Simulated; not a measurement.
System: C$_{2}$H$_{4}$Br$_{2}$, charge 0, singlet. C2H4Br2 (1,1-dibromoethane, SMILES CC(Br)Br).
B3LYP-D3(BJ)/def2-TZVP minimum from the program:
```xyz
8

C     -1.8227    -0.8200     0.3847
C     -0.4344    -0.2808     0.6118
Br     0.9012    -1.3367    -0.3657
Br    -0.3250     1.6164     0.1192
H     -2.0966    -0.7610    -0.6673
H     -1.8662    -1.8629     0.7020
H     -2.5397    -0.2408     0.9684
H     -0.1209    -0.3207     1.6470
```

Atomisation energy term by term, kcal/mol (programs: the program). Open shells are spin-unrestricted; no spin-orbit coupling. Cores are frozen in correlated methods (noble-gas shells, and filled d and f shells in the p block). No relativity. CBS(X,Y): correlation extrapolated as X^-3, Hartree-Fock from the larger set. A bracket is a step between two methods taken in the basis named. Where a partner has so few electrons that a lower coupled-cluster level is exact, that level stands in. Spin-orbit terms, left out, reach several kcal/mol for Br and I, and more for heavier atoms.

```
term                                                basis  kcal/mol
-----------------------  --------------------------------  --------
Hartree-Fock                                      cc-pVQZ    465.88
CCSD correlation                     CBS(cc-pVTZ,cc-pVQZ)    165.41
(T)                                  CBS(cc-pVTZ,cc-pVQZ)     12.80
CCSDT(Q) - CCSD(T)                                cc-pVDZ      0.42
minus zero-point energy  B3LYP-D3(BJ)/def2-TZVP, harmonic    -35.19
sum: D0                                                       609.3
```
